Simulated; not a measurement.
System: C$_{3}$H$_{7}$F, net charge 0, singlet state. 
Structure (B3LYP-D3(BJ)/def2-TZVP minimum search):
```xyz
11

C      1.5972     0.1985     0.1045
C      0.4634    -0.7788    -0.1922
C     -0.8764    -0.3178     0.3362
F     -1.2573     0.8787    -0.2853
H      1.3939     1.1739    -0.3382
H      1.7230     0.3383     1.1809
H      2.5435    -0.1649    -0.2985
H      0.3757    -0.9435    -1.2696
H      0.6749    -1.7544     0.2580
H     -0.8372    -0.1203     1.4111
H     -1.6624    -1.0486     0.1336
```

Basis-set convergence of Hartree-Fock and CCSD correlation energies (hartree) with the program. Correlated levels leave the core frozen unless marked. No spin-orbit coupling. Non-relativistic.

```
basis        functions       E(HF)  E(corr, CCSD)
-----------  ---------  ----------  -------------
aug-cc-pVDZ        155  -217.14243       -0.70047
aug-cc-pVTZ        345           …              …
```

### Question
What belongs in the gaps?

### Answer

- aug-cc-pVTZ, E(HF): -217.20000
- aug-cc-pVTZ, E(corr, CCSD): -0.83215
